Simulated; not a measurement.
Reactions of `SC[O][SnH3]`.

Gas-phase electronic energies from the program, PBE0-D4/def2-TZVP geometries. CBS: MP2 limit from def2 TZ/QZ plus the TZ coupled-cluster correction, frozen cores. This one scheme is used for every species. Functionals use def2-TZVPP. Elements past krypton have def2 core potentials. For Br, Ga, Sn outer-core shells are correlated without core-valence functions, which leaves a few kJ/mol of doubt a bond. Scalar relativity is left out up to krypton. Each species was taken in one conformer, which may not be the lowest.

| reaction | HF/CBS(def2) (eV) | MP2/CBS(def2) (eV) | B2PLYP (eV) | PBE0-D4 (eV) |
| --- | --- | --- | --- | --- |
| `SC[O][SnH3]` + `BN` → `BNCS` + `[OH][SnH3]` | -0.06 | -0.04 | -0.04 | -0.01 |
| `SC[O][SnH3]` + `B[SiH2]F` → `F[SiH2][BH][SnH3]` + `OCS` | 0.41 | 0.40 | 0.38 | 0.25 |
| `SC[O][SnH3]` + `S[SiH2][GaH2]` → `[GaH2][SnH3]` + `SCO[SiH2]S` | -1.31 | -1.18 | -1.18 | -1.11 |
| `SC[O][SnH3]` + `CSC=O` → `C[S][SnH3]` + `O=COCS` | -0.66 | -0.37 | -0.41 | -0.44 |
| `SC[O][SnH3]` + `C=NCF` → `C=[N][SnH3]` + `FCOCS` | 0.49 | 0.63 | 0.56 | 0.60 |
| `SC[O][SnH3]` + `C=[CH][AlH2]` → `C=[C]([AlH2])[SnH3]` + `OCS` | 0.56 | 0.48 | 0.53 | 0.47 |
| `SC[O][SnH3]` + H–F → `FC[O][SnH3]` + H₂S | -0.26 | 0.25 | -0.02 | 0.08 |
| `SC[O][SnH3]` + HBr → `[Br][SnH3]` + `OCS` | -0.96 | -0.71 | -0.73 | -0.76 |

Task: Give the CCSD(T)/CBS values in the same order. (Estimate.)

Result: Computed: -0.03, 0.35, -1.13, -0.40, 0.60, 0.50, 0.13, -0.70 eV.

Largest T1 diagnostic: 0.016, for `CSC=O`.

Wall times of runs on species here (2 to 11 atoms): PBE0-D4/def2-TZVPP single point (23 runs), 0.15 to 4.8 s each; PBE0-D4/def2-TZVP relaxation (23 runs), 0.6 s to 2.9 min each; CCSD(T)/def2-TZVPP single point (23 runs), 0.25 s to 4.2 min each; PBE0-D4/def2-TZVP vibrational analysis (20 runs), 1.2 s to 3 min each. They ran on 2 to 4 threads of various AMD EPYC, Arm Neoverse and Intel Xeon processors (where recorded). Some hosts were shared with other jobs. The program was a development build.
